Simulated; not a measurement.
Results of a calculation; reference values are marked as such.
Species: Th III. Configuration: [Rn] 5f1 6d1.

Level of theory: Dirac Kohn-Sham, BLYP, spin-unpolarised, spherical densities, finite nucleus; open shells fill j = l - 1/2 first; Fermi nuclear charge, rms radius 5.7848 fm (a radial shooting solver on a logarithmic mesh with Libxc functionals).

Energy parts (hartree):
total: -26522.7226
kinetic: 32073.5757
electron-nucleus: -68036.3503
Hartree: 9900.5363
exchange-correlation: -460.4843

Orbitals (lengths in bohr, moments of r in powers of bohr):
orbital,occ.,eigenvalue (hartree),<1/r>,small-component weight
1s1/2,2,-4030.734,117.8,1.21e-01
2s1/2,2,-746.9398,29.66,2.84e-02
2p1/2,2,-720.4423,29.64,2.85e-02
2p3/2,4,-594.2644,22.22,2.43e-02
3s1/2,2,-187.3721,10.82,9.71e-03
3p1/2,2,-175.1791,10.73,9.67e-03
3p3/2,4,-146.2821,8.776,8.44e-03
3d3/2,4,-126.5538,8.679,8.33e-03
3d5/2,6,-120.6220,8.275,8.02e-03
4s1/2,2,-47.29896,4.631,3.49e-03
4p1/2,2,-41.81522,4.524,3.39e-03
4p3/2,4,-34.36772,3.850,2.91e-03
4d3/2,4,-25.51704,3.667,2.71e-03
4d5/2,6,-24.13930,3.526,2.59e-03
4f5/2,6,-12.52814,3.248,2.25e-03
4f7/2,8,-12.17699,3.194,2.20e-03
5s1/2,2,-10.63589,2.035,1.09e-03
5p1/2,2,-8.54429,1.923,9.98e-04
5p3/2,4,-6.83928,1.676,8.39e-04
5d3/2,4,-3.77238,1.448,6.51e-04
5d5/2,6,-3.52305,1.395,6.17e-04
6s1/2,2,-2.03128,0.8533,2.60e-04
6p1/2,2,-1.43979,0.7528,2.06e-04
6p3/2,4,-1.16339,0.6532,1.62e-04
7s1/2,0,-0.52634,0.3435,4.94e-05
6d3/2,1,-0.51144,0.4437,7.45e-05
5f5/2,1,-0.49812,0.8174,2.32e-04
6d5/2,0,-0.49025,0.4266,6.92e-05
5f7/2,0,-0.47636,0.7945,2.20e-04
7p1/2,0,-0.39520,0.2919,3.67e-05
7p3/2,0,-0.35195,0.2647,3.16e-05

The highest occupied level is 5f5/2 at -13.555 eV. The configuration is held as typed, so some empty levels lie below it. For comparison, the ionisation energy in NIST's Atomic Spectra Database is 18.32 eV (semi-empirical). In exact Kohn-Sham theory the highest level is minus the ionisation energy, but local and semilocal functionals leave it too shallow, through self-interaction and a potential that decays too fast; potentials with the right tail come closer. The density falls to 0.001 e/bohr^3 at r = 4.15 bohr.

Beside tabulated values, note that spin-unpolarised runs miss the spin-polarisation part of the exchange energy of open shells.

Run time: the run behind this took 0.29 s on one thread (processor not recorded).
